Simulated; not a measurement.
Correlation energies from several functionals, in hartree. Species: N [He] 2s2 2p3; Ne [Ne]; Ar [Ar]; Li2+ 1s1; B4+ 1s1. All-electron calculation, non-relativistic Kohn-Sham, exchange-only B88, spin-polarised, spherical densities, point nucleus. Program: a radial shooting solver on a logarithmic mesh with Libxc functionals. Every spin shell is full or empty, so the densities are truly spherical. Functionals are evaluated on that one density, not self-consistently.

functional         N        Ne        Ar        Li2+         B4+
PW92        -0.42560  -0.73962   -1.4227   -0.034153   -0.040561
VWN5        -0.42801  -0.74318   -1.4291   -0.034089   -0.040490
PZ          -0.42003  -0.73699   -1.4207   -0.034279   -0.040767
Wigner      -0.26691  -0.51457  -0.92942           0           0
Chachiyo    -0.41197  -0.72409   -1.3968   -0.033811   -0.040136
PBE         -0.17758  -0.34597  -0.70271  -0.0061633  -0.0061918
LYP         -0.19205  -0.38280  -0.75101           0           0
P86         -0.19497  -0.38434  -0.79863   0.0044592   0.0041361
PW91        -0.19591  -0.37740  -0.76709  -0.0076932  -0.0083110
AM05        -0.37924  -0.66456   -1.2923   -0.029822   -0.035404
TPSS        -0.18254  -0.34937  -0.70720           0           0
revTPSS     -0.19086  -0.36028  -0.72449           0           0
B95         -0.18990  -0.38706  -0.81460           0           0
Tao-Mo      -0.15134  -0.31020  -0.64844           0           0

Timing: 5 timed runs behind this took 0.04 to 0.12 s of wall time each (median 0.09 s), on one thread (processor not recorded).
